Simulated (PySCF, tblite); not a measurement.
Isomers of C4H14FNSi2. Calculated harmonic vibrations of the isolated species, GFN2-xTB (tblite), most abundant isotopes, no scaling. The method is semi-empirical: single wavenumbers can be off by several per cent or more. Modes of hydrogen on silicon can be 10 to 20 % off. One conformer each.

Electronic energies: PBE0/pcSseg-1 single points on the GFN2-xTB geometries (PySCF, gas phase).

| SMILES | electronic energy, lowest = 0 (kcal/mol) |
| --- | --- |
| C[C@H](N)C[SiH2][SiH2]CF | 45.6 |
| CNC(C)(C)[SiH2][SiH2]F | 15.3 |
| CN(C)[Si@H]([SiH3])CCF | 39.4 |
| CC[Si@@H](CF)CN[SiH3] | 38.1 |
| C[SiH2]C[C@H](CF)[SiH2]N | 22.4 |
| CNC[C@@H]([SiH3])[Si@H](C)F | 0.0 |

Q: How do GFN2-xTB zero-point energies change the relative energies?

A: 
```tsv
SMILES	ZPE (kcal/mol)	of it from modes above 1550 cm⁻¹	electronic (kcal/mol)	with ZPE, lowest = 0 (kcal/mol)	lowest mode (cm⁻¹)	rings
CNC[C@@H]([SiH3])[Si@H](C)F	107.6	56.0	0.0	0.0	32	0
CNC(C)(C)[SiH2][SiH2]F	107.7	55.9	15.3	15.4	29	0
C[SiH2]C[C@H](CF)[SiH2]N	106.6	56.8	22.4	21.4	26	0
CC[Si@@H](CF)CN[SiH3]	106.5	55.9	38.1	37.1	42	0
CN(C)[Si@H]([SiH3])CCF	107.0	54.9	39.4	38.8	31	0
C[C@H](N)C[SiH2][SiH2]CF	107.7	58.5	45.6	45.7	18	0
```

The zero-point energies span 1.2 kcal/mol, from `CC[Si@@H](CF)CN[SiH3]` to `CNC(C)(C)[SiH2][SiH2]F`. The order is unchanged.

Q: And how do the electronic energies of GFN2-xTB itself compare?

A: `CNC[C@@H]([SiH3])[Si@H](C)F` 4.4; `CNC(C)(C)[SiH2][SiH2]F` 0.0; `C[SiH2]C[C@H](CF)[SiH2]N` 27.9; `CC[Si@@H](CF)CN[SiH3]` 33.3; `CN(C)[Si@H]([SiH3])CCF` 27.7; `C[C@H](N)C[SiH2][SiH2]CF` 49.7 kcal/mol, lowest = 0. Against the energies above, taken from the same isomer `CNC[C@@H]([SiH3])[Si@H](C)F`, the largest difference is 19.7 kcal/mol.

Q: What do entropy and thermal enthalpy add at 298.15 K and 1 bar (rigid rotor, harmonic oscillator, one conformer each)?

A: 
| SMILES | point group | symmetry number | S (cal/(mol K)) | H − H(0) (kcal/mol) | ZPE + H − H(0) − TS (kcal/mol) |
| --- | --- | --- | --- | --- | --- |
| CNC[C@@H]([SiH3])[Si@H](C)F | C1 | 1 | 111.7 | 8.62 | 82.9 |
| CNC(C)(C)[SiH2][SiH2]F | C1 | 1 | 111.4 | 8.62 | 83.1 |
| C[SiH2]C[C@H](CF)[SiH2]N | C1 | 1 | 115.8 | 8.88 | 81.0 |
| CC[Si@@H](CF)CN[SiH3] | C1 | 1 | 117.0 | 8.97 | 80.6 |
| CN(C)[Si@H]([SiH3])CCF | C1 | 1 | 116.2 | 8.93 | 81.3 |

Not tabulated: `C[C@H](N)C[SiH2][SiH2]CF` (lowest mode only 18 cm⁻¹).

Wall-clock times with 22 atoms in the input: PBE0/pcSseg-1 NMR shielding in PySCF (6 runs), 33 to 93 s each. They ran on one thread of various Arm Neoverse processors. The hosts were shared, so the times are rough.
